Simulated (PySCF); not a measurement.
Family: organo-tetrel cages (RE)4S6. Gas-phase values, no solvent. Each species was relaxed from one start; no search for lower structures was made at this level. In the def2 sets, heavy atoms carry core potentials.

These are PBE0-D3(BJ)/def2-SVP // PBE-D3(BJ)/def2-SVP (PySCF) values and carry that method's errors. Delta-SCF ions had no search for a lower state. Excitations are Tamm–Dancoff values on a coarser integration grid. The basis has no diffuse functions, so Rydberg states are missing or too high.

```
species      vertical ionisation energy (Delta-SCF) (eV)  S1 oscillator strength  S1 excitation (TDA) (eV)
-----------  -------------------------------------------  ----------------------  ------------------------
(CH3Si)4S6                                           [?]                   0.000                      5.04
(C6H5Si)4S6                                         8.24                     [?]                      4.96
(CH3Ge)4S6                                           [?]                       –                         –
(CH3Sn)4S6                                          8.44                   0.000                      4.08
(C6H5Sn)4S6                                         8.23                   0.000                      4.01
```

Problem. Fill in the missing entries.

Solution. 
- (CH3Si)4S6, vertical ionisation energy (Delta-SCF) (eV): 8.67
- (C6H5Si)4S6, S1 oscillator strength: 0.000
- (CH3Ge)4S6, vertical ionisation energy (Delta-SCF) (eV): 8.51
